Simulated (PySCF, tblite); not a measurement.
Isomers of C5H6ClF2O (doublet state), one GFN2-xTB conformer each. Single-point energies are computed at B3LYP/pcH-1 (PySCF, gas phase, no added dispersion term), electronic only. GFN2-xTB treats the open shell by occupation alone, and not every SCF solution was tested for stability.

```csv
SMILES,GFN2-xTB relative energy (kJ/mol)
O/[C]=C(/CCl)CC(F)F,1.1
[CH2]O[C@@H]1C[C@@H]1C(F)(F)Cl,0.0
```

Conformers: `[OH:1]/[C:2]=[C:3](/[CH2:4][Cl:5])[CH2:6][CH:7]([F:8])[F:9]` (doublet state) with H–O1–C2–C3 -146°, C2–C3–C4–Cl5 -102°, C2–C3–C6–C7 -94°, C3–C6–C7–F8 -69°; `[CH2:1][O:2][C@@H:3]1[CH2:4][C@@H:5]1[C:6]([F:7])([F:8])[Cl:9]` (doublet state) with H–C1–O2–C3 174° and 19°, C1–O2–C3–C4 172°, C4–C5–C6–F7 -18°.

**Question.** What does B3LYP/pcH-1 give for the same structures?

**Answer.** 
```
                        SMILES  B3LYP/pcH-1 E (Eh)  B3LYP/pcH-1 (kJ/mol)  GFN2-xTB (kJ/mol)  point group
           O/[C]=C(/CCl)CC(F)F          -929.19006                   0.0                1.1           C1
[CH2]O[C@@H]1C[C@@H]1C(F)(F)Cl          -929.16879                  55.9                0.0           C1
```

GFN2-xTB puts [CH2]O[C@@H]1C[C@@H]1C(F)(F)Cl lowest instead. As drawn, the lower has an O–H bond, which the higher lacks; the higher has a three-membered ring, which the lower lacks.

**Question.** What happens when harmonic zero-point energies from GFN2-xTB frequencies are added?

**Answer.** 
```json
{"SMILES": "O/[C]=C(/CCl)CC(F)F", "ZPE (kJ/mol)": "264.6", "electronic (kJ/mol)": "0.0", "with ZPE (kJ/mol)": "0.0"}
{"SMILES": "[CH2]O[C@@H]1C[C@@H]1C(F)(F)Cl", "ZPE (kJ/mol)": "260.7", "electronic (kJ/mol)": "55.9", "with ZPE (kJ/mol)": "51.9"}
```

The zero-point energies span 3.9 kJ/mol. The order is unchanged.

Wall times with 15 atoms in the input: PySCF (2 runs), 2.1 to 3.3 min each. They ran on one thread of AMD EPYC or Arm Neoverse V2. The hosts were shared with other jobs, which can slow a run.
